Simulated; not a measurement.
Valence configurations of Es III (all share [Rn]). Method: scalar-relativistic Kohn-Sham, LDA (Slater exchange, Perdew-Wang correlation), spin-unpolarised, spherical densities, finite nucleus; Fermi nuclear charge, rms radius 5.85 fm (estimated from 0.836 A^(1/3) + 0.57 fm); computed with a radial shooting solver on a logarithmic mesh with Libxc functionals. Energies are relative to 5f11; eigenvalues in eV.

| valence | E (eV) | e(5f) | e(6d) | e(7p) | e(7s) |
|---|---|---|---|---|---|
| 5f11 | 0.000 | -19.299 | - | - | - |
| 5f9 6d2 | 17.814 | -28.217 | -16.301 | - | - |
| 5f10 6d1 | 7.417 | -23.674 | -14.874 | - | - |
| 5f8 6d2 7p1 | 37.708 | -36.289 | -20.093 | -13.297 | - |
| 5f9 7p2 | 29.494 | -34.921 | - | -14.094 | - |
| 5f10 7p1 | 11.802 | -26.939 | - | -12.409 | - |
| 5f6 6d2 7s2 7p1 | 80.663 | -50.270 | -25.446 | -14.974 | -23.218 |
| 5f8 6d2 7s1 | 30.777 | -34.720 | -18.852 | - | -19.333 |
| 5f8 7p3 | 53.741 | -43.190 | - | -15.591 | - |
| 5f6.5 6d2 7s2 7p0.5 | 63.883 | -45.896 | -23.459 | -14.202 | -22.045 |

NIST lists [Rn] 5f11 as the ground configuration; this level of theory agrees among the configurations tried. The energies are those of spherical spin-averaged densities, not of single terms.

Run times: 10 timed runs behind this took 0.18 to 0.2 s of wall time each (median 0.18 s), on one thread (processor not recorded).
